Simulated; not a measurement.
Molecule: C2H8O2Si (charge 0, singlet). SMILES: O([SiH2]OC)C
Coordinates optimised at B3LYP-D3(BJ)/def2-TZVP:
```
Si
O 1 1.6403
C 2 1.4200 1 124.13
H 3 1.0897 2 108.15 1 -167.88
H 3 1.0933 4 108.86 2 120.72
H 3 1.0947 4 108.70 5 118.18
O 1 1.6403 2 113.34 3 -65.59
C 7 1.4200 1 124.13 2 -65.59
H 8 1.0897 7 108.15 1 -167.88
H 8 1.0933 9 108.86 7 120.72
H 8 1.0947 9 108.70 10 118.18
H 1 1.4775 2 104.41 3 173.99
H 1 1.4775 12 113.73 2 120.65
```
Charge 0, spin multiplicity 1.

Quantity: atomisation energy (electronic, to ground-state atoms), in kcal/mol. Correlated levels leave the core frozen unless marked. UHF or UKS for open shells. No spin-orbit coupling. No relativistic terms. The coupled-cluster limit lacks core correlation, which all-electron functionals hold. CBS(X,Y): correlation extrapolated as X^-3; Hartree-Fock from the larger set. [CCSD(T)-MP2]/basis is that difference in the basis named.

| level | program | atomisation energy (kcal/mol) | minus last row | rough core time |
|---|---|---|---|---|
| HF/cc-pV(D+d)Z | unnamed code | 834.1 | -338.3 | - |
| HF/aug-cc-pV(T+d)Z | unnamed code | 860.3 | -312.1 | 29 s |
| BLYP/def2-TZVPD | unnamed code | 1152.1 | -20.3 | under 20 s |
| revPBE-D4/def2-TZVPD | unnamed code + dftd4 | 1152.3 | -20.1 | under 20 s |
| B3LYP/def2-TZVPD | unnamed code | 1158.5 | -13.9 | 30 s |
| PBE0-D3(BJ)/def2-TZVPD | unnamed code + dftd3 | 1161.3 | -11.1 | 28 s |
| r2SCAN0/def2-TZVPD | unnamed code | 1149.0 | -23.4 | 40 s |
| LC-wPBE-D3(BJ)/def2-TZVPD | unnamed code + dftd3 | 1165.9 | -6.5 | 23 s |
| B2PLYP-D3(BJ)/def2-TZVPD | unnamed code + dftd3 | 1157.7 | -14.7 | 40 s |
| MP2/6-31G | unnamed code | 946.9 | -225.5 | - |
| MP2/cc-pV(D+d)Z | unnamed code | 1086.0 | -86.4 | - |
| CCSD(T)/6-31G* | unnamed code | 1053.8 | -118.6 | under 20 s |
| CCSD(T)/cc-pV(D+d)Z | unnamed code | 1072.7 | -99.7 | 28 s |
| CCSD(T) with core electrons (1s frozen past Ne)/cc-pwCVTZ | unnamed code | 1145.7 | -26.7 | - |
| RI-MP2/CBS(cc-pV(T+d)Z,cc-pV(Q+d)Z)+[CCSD(T)-MP2]/cc-pV(T+d)Z | unnamed code | 1172.4 | 0.0 | 8 min |

Core times are rough, on shared machines, summed over the molecules involved; a dash marks a level read off another run, or run on other hardware, by another program or under a memory cap.
